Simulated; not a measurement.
Question: These are the eigenvalues of the occupied orbitals of an atom or ion with whole-number occupations (eV). All-electron calculation, scalar-relativistic Kohn-Sham, BLYP, spin-unpolarised, spherical densities, finite nucleus; Fermi nuclear charge, rms radius of each element as measured or else 0.836 A^(1/3) + 0.57 fm. Program: a radial shooting solver on a logarithmic mesh with Libxc functionals.

| orbital | eigenvalue |
|---|---|
| 1s | -146650.5 |
| 2s | -31603.19 |
| 2p | -26203.32 |
| 3s | -11016.34 |
| 3p | -9526.693 |
| 3d | -8442.768 |
| 4s | -5313.704 |
| 4p | -4761.526 |

Which element is it, and in what charge state? The configuration may be excited.

Answer: Z = 100, fermium, charge +65: Fm65+ in [Ar] 3d10 4s2 4p5. The list shows which subshells hold electrons but not how many an open one holds; the 1s level, -5389.3 hartree, gives Z - s = 103.8 by -(Z - s)^2/2, which with screening and relativity narrows Z to a few neighbours, and the depths of the outer levels then fix element, charge and occupations together.

Cost: the run behind this took 0.1 s (wall time) on one thread (processor not recorded).
